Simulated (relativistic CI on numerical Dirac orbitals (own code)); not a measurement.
## Sensitivity of the levels of Md4+ to α and to the nuclear radius

Method of calculation: Dirac-Coulomb-Breit CI, orbitals from a KLI potential per configuration, valence Slater integrals scaled by 0.85, P86 correlation energy added to each configuration, derivatives by finite differences, QED left out (own radial code, finite nucleus).

Configuration list (outside the closed core [Xe] 4f14 5d10): 5f¹¹6s²6p⁶, 5f¹³6s²6p⁴, 5f¹⁰6s²6p⁶7s, 5f¹²6s²6p⁵, 5f⁹6s²6p⁶7s², 5f¹³6s6p⁵, 5f¹²6s6p⁶, 5f¹³6p⁶. The list is cut by size and lacks configurations that can hold low levels.

With x = (α/α₀)² − 1 an excitation energy changes as ω = ω₀ + qx; K = 2q/ω₀ is the relative enhancement. Terms are leading LS components, so labels can repeat. The field-shift factor is F = δν/δ⟨r²⟩ for the transition from the lowest level.

Lowest level 5f¹¹6s²6p⁶ ⁴I°15/2.

| Level | ω₀ (cm⁻¹) | q (cm⁻¹) | F (GHz/fm²) |
| --- | --- | --- | --- |
| 5f¹¹6s²6p⁶ ²G°9/2 | 9645.5 | -2095 | 1.33 |
| 5f¹¹6s²6p⁶ ²H°11/2 | 11683.5 | 120.5 | 2.43 |
| 5f¹¹6s²6p⁶ ²P°3/2 | 14256.3 | -2282 | 2.3 |
| 5f¹¹6s²6p⁶ ⁴I°13/2 | 14655.6 | 12380 | 6.84 |
| 5f¹¹6s²6p⁶ ⁴F°9/2 | 22694.8 | 12240 | 8.42 |
| 5f¹¹6s²6p⁶ ²D°5/2 | 23340.6 | 1212 | 5.05 |
| 5f¹¹6s²6p⁶ ⁴G°11/2 | 25393.6 | 12500 | 8.92 |
| 5f¹¹6s²6p⁶ ⁴F°7/2 | 26017.9 | 9898 | 8.27 |
| 5f¹¹6s²6p⁶ ⁴S°3/2 | 27017.0 | 10920 | 8.86 |
| 5f¹¹6s²6p⁶ ²G°7/2 | 28917.0 | 2870 | 6.78 |
| 5f¹¹6s²6p⁶ ²K°15/2 | 29992.5 | 9537 | 9.01 |
| 5f¹¹6s²6p⁶ ⁴G°9/2 | 31414.6 | 11630 | 9.79 |
| 5f¹¹6s²6p⁶ ²P°1/2 | 34959.1 | 10170 | 10.5 |

At this charge configurations can still be misplaced by up to about 7 % of their energy. Levels and lines within the n = 5 or 6 shells can be off by up to 10 % or somewhat more, and those that change n by about 2 %, since core polarisation is missing.

**Question.** Which transition from the lowest level has the largest |K|?

**Answer.** 5f¹¹6s²6p⁶ ⁴I°13/2 at 14655.6 cm⁻¹, K = 1.69.
